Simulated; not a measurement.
`F[Si](F)(Cl)[NH][GeH2][Cl]` + `OC(F)(F)F` → `FC(F)(F)[O][GeH2][Cl]` + `N[Si](F)(F)Cl`  (ligand exchange at a Ge–N bond)

Isolated molecules relaxed with PBE0-D4/def2-TZVP; ΔE leaves out vibrations. CCSD(T)/CBS adds triple-zeta CCSD(T) − MP2 to the extrapolated MP2 energy (def2 sets, frozen cores). This one scheme is used for every species. Functionals use def2-TZVPP. For Ge outer-core shells are correlated without core-valence functions, which leaves a few kJ/mol of doubt a bond. Scalar relativity is left out up to krypton. One conformer a species, not always the lowest.

```tsv
species	PBE-D4 energy (Eh)
`F[Si](F)(Cl)[NH][GeH2][Cl]`	-3542.49562
`OC(F)(F)F`	-413.26657
`FC(F)(F)[O][GeH2][Cl]`	-2950.64570
`N[Si](F)(F)Cl`	-1005.12109
```

Problem. Work out ΔE.

Solution. ΔE = (-2950.64570) + (-1005.12109) − (-3542.49562) − (-413.26657) = -0.00460 Eh = -2.9 kcal/mol. CCSD(T)/CBS gives -2.5 kcal/mol.

Largest T1 diagnostic among the species: 0.011.

In def2-TZVPP, CCSD(T) changes the Hartree–Fock value by +2.4 kcal/mol (the triples alone add +0.2 kcal/mol) and MP2 changes it by +2.8 kcal/mol. The D4 term adds +1.5 kcal/mol with B3LYP and +0.9 kcal/mol with PBE0; it sums over pairs of atoms, weighted by their polarisabilities, and B3LYP, whose exchange is more repulsive, gets the larger term.

B3LYP here is the variant with VWN-RPA as its local correlation; programs differ in this.

Wall times of runs on species here (6 to 10 atoms): PBE0-D4/def2-TZVPP single point (4 runs), 1.6 to 8.5 s each on 2 threads, plus one NVIDIA H100 GPU for 2 of the runs; PBE0-D4/def2-TZVP vibrational analysis, 60 s on 2 threads. The processor was AMD EPYC 7R13 (where recorded). Some hosts and some GPUs were shared, and the program was a development build.
